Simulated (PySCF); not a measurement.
C₄H₁₂GaN₂, doublet, at a GFN2-xTB geometry (such geometries of metal compounds can be far from the true shape) (the spin is typed, not shown lowest). Base run: DF-TPSS/3-21G run with PySCF.

PySCF was given this input:
```python
from pyscf import gto, scf, dft

mol = gto.Mole()
mol.atom = '''
    Ga    0.89590189    0.10548845    0.33440783
    N    -0.66200964    1.42807987    0.24294360
    C    -1.30251085    1.68524822   -1.01851261
    C    -0.63519431    2.59250373    1.08628490
    H    -2.36262308    1.92521671   -0.86159213
    H    -0.85284730    2.52986840   -1.56042487
    H    -1.22821481    0.78549898   -1.63018555
    H    -0.17610479    3.46354824    0.59537265
    H    -1.65596360    2.87856579    1.37245088
    H    -0.07148901    2.36053732    1.99413563
    N    -0.03722909   -1.51041211   -0.50394418
    C    -1.27166070   -1.98834543    0.05766731
    C     0.76619158   -2.57707939   -1.03738836
    H    -1.89953451   -2.42706674   -0.72931742
    H    -1.11979711   -2.76213847    0.82410793
    H    -1.79681195   -1.14168237    0.50105228
    H     0.96338822   -3.37084913   -0.30150817
    H     0.26028899   -3.04290025   -1.89340582
    H     1.72046724   -2.16637750   -1.37863159
'''
mol.basis = '3-21g'
mol.spin = 1
mol.verbose = 5
mol.build()

mf = dft.UKS(mol)
mf.xc = 'tpss'
mf = mf.density_fit(auxbasis='def2-universal-jkfit')
mf.kernel()
mf.analyze()
```

Each row names what was changed in the base input (with any setting that the change needs).

| change | E (Eh) | HOMO (eV) | dipole (D) | <S^2> | core-seconds (rough) | outcome |
|---|---|---|---|---|---|---|
| base | -2183.06782 | -4.11 | 1.31 | 0.756 | 50 | converged |
| functional = wb97m_v | - | - | - | - | - | cut at the time limit |
| functional = b97m_v | - | - | - | - | - | cut at the time limit |
| functional = pbe; dispersion = d3bj | -2182.41303 | -3.96 | 1.42 | 0.755 | 20 | converged |
| functional = x3lyp | -2182.87339 | -4.92 | 1.10 | 0.766 | 20 | converged |
| functional = b3lyp | -2183.10846 | -4.91 | 1.11 | 0.765 | 20 | converged |
| functional = bp86 | -2183.30259 | -4.07 | 1.43 | 0.755 | 20 | converged |
| functional = tpssh | -2183.03493 | -4.58 | 1.12 | 0.761 | 40 | converged |
| functional = lc_wpbe | -2182.60329 | -7.53 | 0.25 | 0.770 | 30 | converged |
| functional = scan | -2183.07784 | -4.25 | 1.42 | 0.760 | 40 | converged |
| functional = r2scan | -2182.79884 | -4.27 | 1.37 | 0.760 | 40 | converged |
| functional = m06l | -2182.96127 | -4.15 | 1.25 | 0.757 | 40 | converged |
| functional = camb3lyp | -2183.00447 | -6.16 | 0.74 | 0.774 | 20 | converged |

Totals shift with the method and basis; they matter in differences.

Open shells are given as the SCF converged; they aren't shown to be the lowest states, and a large step between rows can be another state.
